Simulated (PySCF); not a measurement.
Excitations are Tamm–Dancoff values on a coarser integration grid. The basis has no diffuse functions, so Rydberg states are missing or too high.

Cartesian coordinates (Å):
```xyz
28

C      0.2476     2.9960    -0.5948
N     -0.5620     1.9477    -0.0313
C     -1.8170     2.4155     0.4963
In     0.0004     0.0006     0.0001
N     -1.3981    -1.4548     0.1878
C     -2.7838    -1.2685    -0.1537
C     -1.0993    -2.7808     0.6620
N      1.9616    -0.4917    -0.1420
C      2.4226    -1.7848    -0.5746
C      3.0300     0.4225     0.1659
H     -0.2695     3.5215    -1.4251
H      1.1906     2.6011    -1.0013
H      0.5106     3.7731     0.1536
H     -1.6752     3.1748     1.2938
H     -2.4001     1.5923     0.9354
H     -2.4512     2.8910    -0.2815
H     -3.4569    -1.4330     0.7140
H     -2.9728    -0.2503    -0.5255
H     -3.1159    -1.9710    -0.9467
H     -1.3228    -3.5608    -0.0962
H     -1.6899    -3.0418     1.5651
H     -0.0374    -2.8814     0.9315
H      3.0354    -2.2937     0.1991
H      3.0561    -1.7188    -1.4841
H      1.5812    -2.4515    -0.8158
H      3.6822     0.6207    -0.7109
H      2.6421     1.3926     0.5107
H      3.6915     0.0334     0.9682
```
Charge 0, multiplicity 1.

Q: Estimate the LUMO, T1 excitation (TDA) and S1 excitation (TDA) that CAM-B3LYP-D3(BJ)/def2-TZVP // CAM-B3LYP-D3(BJ)/def2-SVP (PySCF) returns for this input.

A: 
| Item | Result |
|---|---|
| LUMO | 0.43 eV |
| T1 excitation (TDA) | 3.64 eV |
| S1 excitation (TDA) | 4.04 eV |
